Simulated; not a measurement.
Program: an electronic-structure code.

The input (input.yaml):

```yaml
crystal:
  periodic: [false, false, false]
  atoms:
    - { symbol: Ti, position_ang: [-0.065492, -0.006542, -0.030511] }
    - { symbol: F, position_ang: [0.104659, -0.074152, 1.739156] }
    - { symbol: O, position_ang: [1.591927, -0.225539, -0.658122] }
    - { symbol: H, position_ang: [2.525258, -0.316459, -0.345252] }
    - { symbol: F, position_ang: [-0.792079, 1.491906, -0.611932] }
    - { symbol: F, position_ang: [-0.922914, -1.422817, -0.557752] }
magnetization:
  spin_polarized: true
  initial_magnetization: 1
basis:
  gaussian: { orbitals: def2-SVP }
hamiltonian:
  xc: pbe
md:
  timestep: 0.5
  n_steps: 25
  ensemble: nve
  temperature: 400.0
  initial_velocities: maxwell_boltzmann
  seed: 824292
```

Run as:

```bash
$ dft run input.yaml --threads 1 --pin off --max-ram 2048MiB --backend cpu --events-out ev --progress --plain --runs-dir out
```

Q: What does the program answer?

A: The input was rejected before any iteration.

```
Error: a molecule whose nuclei and cores have a total charge of 58 cannot have a net charge of 0 together with 1 unpaired electrons
```

Timing: the PBE/def2-SVP dynamics run behind this (6 atoms in its input) lasted 0.03 s of wall time on one thread of Arm Neoverse V1. The host was shared with other jobs. The program was a development build.
